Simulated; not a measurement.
Valence configurations of the hassium ion Hs3+ (all share [Rn]). Method: Dirac Kohn-Sham, LDA (Slater exchange, Perdew-Wang correlation), spin-unpolarised, spherical densities, finite nucleus; open shells are shared between the two j in proportion to 2j + 1; Fermi nuclear charge, rms radius 5.97 fm (estimated from 0.836 A^(1/3) + 0.57 fm); computed with a radial shooting solver on a logarithmic mesh with Libxc functionals. Energies are relative to 5f14 6d4 7s1; eigenvalues in eV.

[
 {"valence": "5f14 6d4 7s1", "E (eV)": "0.000", "e(5f5/2)": "-76.876", "e(5f7/2)": "-72.359", "e(6d3/2)": "-35.867", "e(6d5/2)": "-33.343", "e(7p1/2)": "-"},
 {"valence": "5f14 6d2 7s1 7p2", "E (eV)": "25.880", "e(5f5/2)": "-85.175", "e(5f7/2)": "-80.640", "e(6d3/2)": "-41.900", "e(6d5/2)": "-39.072", "e(7p1/2)": "-29.418"},
 {"valence": "5f12 6d4 7s1 7p2", "E (eV)": "120.21", "e(5f5/2)": "-98.341", "e(5f7/2)": "-93.538", "e(6d3/2)": "-45.551", "e(6d5/2)": "-42.297", "e(7p1/2)": "-30.537"},
 {"valence": "5f13 6d2 7s1 7p3", "E (eV)": "87.118", "e(5f5/2)": "-95.974", "e(5f7/2)": "-91.294", "e(6d3/2)": "-46.774", "e(6d5/2)": "-43.577", "e(7p1/2)": "-31.598"},
 {"valence": "5f13 6d4 7s2", "E (eV)": "44.044", "e(5f5/2)": "-85.716", "e(5f7/2)": "-81.059", "e(6d3/2)": "-39.185", "e(6d5/2)": "-36.348", "e(7p1/2)": "-"},
 {"valence": "5f13.5 6d4 7s1 7p0.5", "E (eV)": "26.800", "e(5f5/2)": "-82.173", "e(5f7/2)": "-77.586", "e(6d3/2)": "-38.268", "e(6d5/2)": "-35.563", "e(7p1/2)": "-27.173"},
 {"valence": "5f12 6d3 7s1 7p3", "E (eV)": "137.98", "e(5f5/2)": "-102.63", "e(5f7/2)": "-97.815", "e(6d3/2)": "-48.638", "e(6d5/2)": "-45.229", "e(7p1/2)": "-32.154"},
 {"valence": "5f13.5 6d4 7s0.5 7p1", "E (eV)": "32.500", "e(5f5/2)": "-83.071", "e(5f7/2)": "-78.482", "e(6d3/2)": "-39.008", "e(6d5/2)": "-36.278", "e(7p1/2)": "-27.672"},
 {"valence": "5f12 6d2 7s2 7p3", "E (eV)": "143.59", "e(5f5/2)": "-105.24", "e(5f7/2)": "-100.42", "e(6d3/2)": "-50.324", "e(6d5/2)": "-46.808", "e(7p1/2)": "-32.879"},
 {"valence": "5f12 6d6 7s1", "E (eV)": "89.468", "e(5f5/2)": "-89.804", "e(5f7/2)": "-85.019", "e(6d3/2)": "-39.260", "e(6d5/2)": "-36.312", "e(7p1/2)": "-"}
]

NIST lists [Rn] 5f14 6d4 7s1 as the ground configuration; this level of theory agrees among the configurations tried. The energies are those of spherical spin-averaged densities, not of single terms.

Run times: 10 timed runs behind this took 0.19 to 0.21 s of wall time each (median 0.21 s), on one thread of Arm Neoverse V2. The hosts were shared with other jobs.
